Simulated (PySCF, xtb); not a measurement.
Al2(mu-NH2)2(H)4 (Al2H8N2), SMILES [AlH2][NH2].[NH2][AlH2] (of the two monomers; the molecule is their bridged dimer), neutral, multiplicity 1.

Harmonic wavenumbers (cm⁻¹) from GFN2-xTB in xtb at its own minimum, in rising order: 48, 79, 175, 264, 300, 311, 333, 416, 444, 456, 509, 518, 521, 558, 584, 691, 695, 756, 768, 787, 1437, 1443, 1752, 1757, 1781, 1794, 3241, 3246, 3317, 3323.

Question: What does PySCF with B3LYP-D3(BJ)/def2-SVP give at its own minimum? (An estimate is asked for; the answer gives what the named calculation found.)

Answer: 98, 341, 370, 401, 441, 454, 456, 523, 527, 594, 630, 647, 739, 744, 765, 776, 809, 849, 856, 859, 1551, 1561, 1906, 1908, 1912, 1916, 3496, 3497, 3564, 3565. Paired by order, the mean absolute difference is 148 cm⁻¹ and the zero-point energies are 46.2 and 52.5 kcal/mol.
